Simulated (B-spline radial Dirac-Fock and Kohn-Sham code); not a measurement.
# Compton profile of Hs⁸¹⁺

System: hassium as Hs⁸¹⁺, [Ar] 3d9 (predicted ground configuration).

Model: the impulse approximation on relativistic Hartree-Fock (Dirac-Fock) wave functions, averaged over the configuration. Program: a B-spline atomic structure program. pz is in atomic units of momentum; subshell profiles are per electron, for a selection of subshells; open shells are spread over both j values by their weights.

| pz | J total | J 2p3/2 | J 3p1/2 | J 3d5/2 |
| --- | --- | --- | --- | --- |
| 0 | 0.5525 | 0.0126 | 0.0254 | 0.0198 |
| 1.6 | 0.5502 | 0.0126 | 0.0254 | 0.0198 |
| 2.3 | 0.5477 | 0.0126 | 0.0254 | 0.0198 |
| 3.2 | 0.5431 | 0.0126 | 0.0253 | 0.0198 |
| 4.6 | 0.5329 | 0.0125 | 0.0252 | 0.0197 |
| 6.5 | 0.5128 | 0.0125 | 0.0246 | 0.0197 |
| 9.2 | 0.4726 | 0.0124 | 0.0229 | 0.0194 |
| 13 | 0.3991 | 0.0122 | 0.0185 | 0.0182 |
| 18 | 0.2962 | 0.0114 | 0.0113 | 0.0148 |
| 26 | 0.1721 | 0.00937 | 0.00342 | 0.00790 |
| 37 | 0.08569 | 0.00599 | 0.000983 | 0.00241 |
| 53 | 0.03642 | 0.00254 | 0.000869 | 0.000384 |
| 74 | 0.01539 | 0.000753 | 0.000494 | 4.32e-05 |

J(0) = 0.5525. The 3p3/2 subshell gives the largest part, 21 %.

Mean momentum ⟨p⟩ by subshell (a.u.): 1s1/2 159, 2s1/2 56.3, 2p1/2 71.9, 2p3/2 50.3, 3s1/2 27.5, 3p1/2 32.5, 3p3/2 26.3, 3d3/2 31.2, 3d5/2 29.7.

Values without a named source are computed, but for edge energies of neutral atoms, which are taken from tables.
